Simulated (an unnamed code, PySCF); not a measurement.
Compounds of Si with 4 ligands, in which CH3 is traded for OH. Quantity: O-Si bond dissociation enthalpy, 298 K, in kcal/mol. Geometries: B3LYP-D3(BJ)/def2-TZVP minima from the unnamed code, one conformer each, not searched for the lowest. Frequencies are from the unnamed code or PySCF. Correlated levels leave the core frozen unless marked. UHF or UKS for open shells. No spin-orbit coupling. Non-relativistic. CBS(X,Y): correlation extrapolated as X^-3; Hartree-Fock from the larger set. [CCSD(T)-MP2]/basis is that difference in the basis named. Rows marked 298 K are enthalpies with B3LYP-D3(BJ) harmonic zero-point and thermal terms. The first level has limits of its own.

| n(OH) | species (SMILES) | RI-MP2/CBS(cc-pV(T+d)Z,cc-pV(Q+d)Z)+[CCSD(T)-MP2]/cc-pV(T+d)Z (unnamed code) | PBE/def2-TZVPD (unnamed code) | PBE0-D4/def2-TZVPD (unnamed code + dftd4) |
|---|---|---|---|---|
| 1 | C[Si](C)(C)O, to C[Si](C)C + [OH] (HO) | 132.7 | 124.7 | 124.8 |
| 2 | C[Si](C)(O)O, to C[Si](C)O + [OH] (HO) | ? | ? | ? |
| 3 | C[Si](O)(O)O, to C[Si](O)O + [OH] (HO) | 138.7 | 128.7 | 130.2 |
| 4 | O[Si](O)(O)O, to [OH] (HO) + O[Si](O)O | 138.8 | 128.1 | 130.1 |

Q: Fit a straight line through the known rows at each level by least squares, predict the withheld row (n(OH) = 2), and compare with the run.

A: 
- The known rows have mean n(OH) = 2.66667 and Σ(n(OH) - mean)² = 4.6667.
- RI-MP2/CBS(cc-pV(T+d)Z,cc-pV(Q+d)Z)+[CCSD(T)-MP2]/cc-pV(T+d)Z: mean 136.733, Σ(n(OH) - mean)(y - mean) = 10.133, slope 2.171 kcal/mol a step; the line gives 136.733 + (2.171)×(2 - 2.66667) = 135.3; the run gives 135.7, +0.4 from the line, whose largest residual on the known rows is 1.2.
- PBE/def2-TZVPD: mean 127.167, Σ(n(OH) - mean)(y - mean) = 5.867, slope 1.257 kcal/mol a step; the line gives 127.167 + (1.257)×(2 - 2.66667) = 126.3; the run gives 126.7, +0.4 from the line, whose largest residual on the known rows is 1.1.
- PBE0-D4/def2-TZVPD: mean 128.367, Σ(n(OH) - mean)(y - mean) = 8.867, slope 1.900 kcal/mol a step; the line gives 128.367 + (1.900)×(2 - 2.66667) = 127.1; the run gives 127.5, +0.4 from the line, whose largest residual on the known rows is 1.2.
- PBE minus the first level along the series: -8.0, -9.0, -10.0, -10.7 kcal/mol.
